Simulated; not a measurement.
Reactions of CH10BNSi2, SMILES `BN([SiH3])[SiH2]C`.

Calculated with an electronic-structure code (gas phase, PBE0-D4/def2-TZVP geometries, no zero-point term in ΔE). CCSD(T)/CBS adds triple-zeta CCSD(T) − MP2 to the extrapolated MP2 energy (def2 sets, frozen cores). This one scheme is used for every species. For Mg outer-core shells are correlated without core-valence functions, which leaves a few kJ/mol of doubt a bond. Each species was taken in one conformer, which may not be the lowest. Close contacts that the SMILES don't draw, and that count in the energies: H···Al 1.99 Å in `B[NH][AlH][Cl]`.

**Question.** Order these by ΔE at CCSD(T)/CBS, lowest first. (An estimate is asked.)
A. `BN([SiH3])[SiH2]C` + `OC(F)F` → `C[SiH2]OC(F)F` + `BN[SiH3]`
B. `BN([SiH3])[SiH2]C` + `C[SiH2]O[SiH2]N` → `N[SiH2]O[SiH2][SiH3]` + `BN(C)[SiH2]C`
C. `BN([SiH3])[SiH2]C` + `C[SiH](S)Cl` → `C[SiH2]S[SiH](C)Cl` + `BN[SiH3]`
D. `BN([SiH3])[SiH2]C` + `CC(C)S` → `C[SiH2]C(C)S` + `BN(C)[SiH3]`
E. `BN([SiH3])[SiH2]C` + `[NH2][AlH][Cl]` → `B[NH][AlH][Cl]` + `C[SiH2]N[SiH3]`
F. `BN([SiH3])[SiH2]C` + `[NH2][Mg][OH]` → `[NH2][Mg][O][SiH3]` + `BN[SiH2]C`
G. `BN([SiH3])[SiH2]C` + `C[N]1[CH2][AlH]1` → `[SiH3][N]1[CH2][AlH]1` + `BN(C)[SiH2]C`

**Answer.** F (-81.9 kJ/mol), A (-37.3 kJ/mol), C (-23.8 kJ/mol), G (-13.8 kJ/mol), E (+7.5 kJ/mol), D (+95.4 kJ/mol), B (+128.3 kJ/mol).

Largest T1 diagnostic: 0.015, for `C[N]1[CH2][AlH]1`.

Wall-clock times of runs on species here: PBE0-D4/def2-TZVP vibrational analysis (15 runs), 16 s to 3.8 min each. They ran on 2 to 4 threads of various AMD EPYC, Arm Neoverse and Intel Xeon processors (where recorded), plus one NVIDIA H100 GPU for one of the runs. Some shared hosts and GPUs; development build.
